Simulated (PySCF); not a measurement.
Isomers C5H11NO:

A. SMILES CN1CCOCC1
B. N-tert-Butylformamide (C(NC(C)(C)C)=O)
C. SMILES CC(C)(C)C(N)=O

Spectrum 1. ¹³C{¹H} NMR (computed): δ 161.4 (CH), 52.0 (C), 29.4 (CH3).

Spectrum 2. ¹³C{¹H} NMR (computed): δ 179.2 (C), 39.5 (C), 30.0 (CH3).

Spectrum 3. ¹³C{¹H} NMR (computed): δ 71.1 (CH2), 58.7 (CH2), 48.8 (CH3).

[PySCF 2.14.0 with density-fitted response routines: PBE0/pcSseg-1 with gauge-including orbitals; GFN2-xTB geometry; non-relativistic Hamiltonian; gas phase; single conformer; one averaged value for each set of equivalent atoms]

δ = σ(ref) − σ, references computed at the same level: ¹³C (186.93 ppm) vs TMS. Acid and N–H amide carbonyl carbons lie up to 10 ppm further downfield in solution (hydrogen bonding). Shifts are as computed. Against solution values, carbons near 30 ppm lie about +3 ppm off and those near 130 ppm about +5 ppm. Of 1211 compounds with measured shifts, 218 miss one by over three times the rms of a fit or turn the order of signals round; such compounds aren't used in these exercises. Groups on amide-type nitrogens are kept apart (slow C–N rotation).

Which spectrum belongs to which compound?

Results:

1–B, 2–C, 3–A.

- Spectrum 1 (B): 3 ¹³C signals; δC 161.4 is an amide carbonyl carbon; δC 52.0 is a fully substituted sp3 carbon bonded to N.
- Spectrum 2 (C): 3 ¹³C signals; δC 179.2 is an amide carbonyl carbon; δC 39.5 is a quaternary sp3 carbon α to a carbonyl.
- Spectrum 3 (A): 3 ¹³C signals; δC 71.1 is an sp3 CH2 bonded to O; δC 58.7 is an sp3 CH2 bonded to N.

Run times: 3 timed runs behind this (PBE0/pcSseg-1 NMR shielding; inputs of 18 atoms) took 25 to 37 s of wall time each, on one thread (processor not recorded).
